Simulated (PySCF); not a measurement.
H3ClGeO, singlet, at a GFN2-xTB geometry; PBE0/6-31G*, IEF-PCM(water) (PySCF).

Starting point, a job that works:

PySCF was given this input:
```python
from pyscf import gto, scf, dft, solvent

mol = gto.M(
    atom='''
Ge   -0.090364   -0.551481    0.026528
O     1.590439   -0.612286   -0.388669
Cl   -0.645351    1.472405    0.115429
H    -0.740331   -1.272790   -1.113309
H    -0.320963   -1.197911    1.371989
H     2.200405   -0.014493    0.039497
''',
    basis='6-31g*',
    charge=0,
    spin=0,
    verbose=4,
)

mf = dft.RKS(mol)
mf.xc = 'pbe0'
mf = mf.PCM()
mf.with_solvent.method = 'IEF-PCM'
mf.with_solvent.eps = 78.3553
mf.kernel()
```

It converges to -2613.47992 Eh.

Edit:
```diff
 mf = mf.PCM()
-mf.with_solvent.method = 'IEF-PCM'
+mf.with_solvent.method = 'IEFPCM-SMD'
 mf.with_solvent.eps = 78.3553
```

Task: What does the program do after this edit?

Result: The model's name is misspelt. The program stops before any SCF cycle: `RuntimeError: Unknown implicit solvent model: IEFPCM-SMD`.

Edit:
```diff
 mf.xc = 'pbe0'
-mf = mf.PCM()
-mf.with_solvent.method = 'IEF-PCM'
-mf.with_solvent.eps = 78.3553
+mf.PCM()
 mf.kernel()
```

Task: What happens when this is run?

Result: mf.PCM() returns a new object, which wasn't kept. The run ends without an error, but with the wrong result: -2613.47226 Eh against -2613.47992 Eh for the correct input (4.81 kcal/mol).

Edit:
```diff
 mf.with_solvent.method = 'IEF-PCM'
-mf.with_solvent.eps = 78.3553
+mf.with_solvent.eps = 'water'
 mf.kernel()
```

Task: What does the program do after this edit?

Result: Eps was given the solvent's name. The program stops before any SCF cycle: `TypeError: unsupported operand type(s) for -: 'str' and 'float'`.
